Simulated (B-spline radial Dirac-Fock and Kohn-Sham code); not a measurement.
## Auger decay of the N4 hole in Md³⁺

System: Md³⁺ in the configuration [Rn] 5f12.

Model: independent-particle rates on relativistic LDA orbitals of the hole state (multipoles up to L = 3, Coulomb Auger matrix elements, transition energies from Dirac-Fock). Program: a radial atomic solver. Kinetic energies are configuration averages from the vacuum level; the two-hole energies are estimated from single-hole states.

| transition | kinetic energy (eV) | width (meV) | share (%) |
| --- | --- | --- | --- |
| N4-N5O6 | 8.57 | 44.6 | 0.7 |
| N4-N5O7 | 11.13 | 60.2 | 1.0 |
| N4-N6O2 | – | 789 | 12.5 |
| N4-N7O2 | – | 94.1 | 1.5 |
| N4-N6O3 | – | 889 | 14.1 |
| N4-N7O3 | – | 58.7 | 0.9 |
| N4-N6O4 | – | 891 | 14.1 |
| N4-N6O5 | – | 926 | 14.7 |
| N4-N7O4 | – | 933 | 14.8 |
| N4-N7O5 | – | 38.0 | 0.6 |
| N4-N6P1 | – | 174 | 2.8 |
| N4-N6P2 | – | 137 | 2.2 |
| N4-O1O4 | 415.4 | 82.5 | 1.3 |
| N4-N6P3 | – | 126 | 2.0 |
| N4-N6O6 | – | 85.3 | 1.4 |
| N4-N6O7 | – | 80.0 | 1.3 |
| N4-O2O4 | 503.7 | 62.3 | 1.0 |
| N4-O1O6 | 573.3 | 22.4 | 0.4 |
| N4-O1O7 | 575.8 | 19.3 | 0.3 |
| N4-O3O4 | 603.7 | 125 | 2.0 |
| N4-O4O4 | 731.6 | 84.2 | 1.3 |
| N4-O4O5 | 746.7 | 163 | 2.6 |
| N4-O4O6 | 890.2 | 80.6 | 1.3 |
| N4-O4O7 | 891.8 | 111 | 1.8 |

A dash stands for an energy that rests on an unreliable hole state.

Coster-Kronig rates are the weakest part of this model and often come out 1.5 to 2.5 times too large. The listed channels hold 96 % of the non-radiative rate. Summed by principal shells, of 6.31 eV in all: NNO 77.9 %, NOO 13.8 %, NNP 7.4 %, NOP 1.0 %.

Values without a named source are computed, but for edge energies of neutral atoms, which are taken from tables.
